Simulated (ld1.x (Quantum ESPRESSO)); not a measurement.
## Building the PAW potential for bromine (PBE, scalar-relativistic).

ld1.x (Quantum ESPRESSO) 7.5 input, shortened:

```
&input
   title='Br', zed=35., rel=1, dft='PBE', iswitch=3,
   config='[Ar] 3d10 4s2 4p5'
 /
 &inputp
   pseudotype=3, lpaw=.true., tm=.true., lloc=-2, rcloc=1.20,
   nlcc=.false.,
   which_augfun='BESSEL', rmatch_augfun=1.00
 /
6
4S  1  0   2.00   0.00  1.20  1.65  0.0
4S  1  0   0.00   2.15  1.20  1.65  0.0
4P  2  1   5.00   0.00  1.35  1.55  0.0
4P  2  1   0.00  -0.20  1.35  1.55  0.0
3D  3  2  10.00   0.00  1.00  1.20  0.0
3D  3  2   0.00  -3.45  1.00  1.20  0.0
 &test
   configts(1)='3d10 4s2 4p5'
 /
```

All-electron outer shells of the reference configuration (PBE, scalar-relativistic, ld1.x):

| shell | level (eV) | outermost node (bohr) | outermost maximum (bohr) |
| --- | --- | --- | --- |
| 3s | -238.08 | 0.23 | 0.48 |
| 3p | -173.49 | 0.21 | 0.48 |
| 3d | -66.72 | – | 0.43 |
| 4s | -20.13 | 0.67 | 1.41 |
| 4p | -7.86 | 0.70 | 1.66 |

Task: Estimate the cutoffs (Ry, on a coarse ladder) from which the occupation-weighted sum of valence levels, in a spherical-Bessel basis at the reference potential, stays within 10 and 1 mRy of its value at 400 Ry.

Result: 100 Ry and 160 Ry.

Task: Does the potential have ghost states?

Result: No extra level below or beside the all-electron valence levels (s, p, d, f tested).

Task: Is the overlap operator S = 1 + Σ q|β⟩⟨β| positive definite (Bessel basis up to 400 Ry)?

Result: Yes: its lowest eigenvalue is 0.23 (d channel).

Task: Which valence shell sets the plane-wave cutoff?

Result: 3d: its level needs 100 Ry to come within 1 mRy, against 12 Ry for 4s.

Its largest configuration-test error is -12 meV (3d10 4s2 4p2). Test run stopped at test 4 of 7 (negative rho).

The calculation behind this took 3.6 s on one thread (processor not recorded).
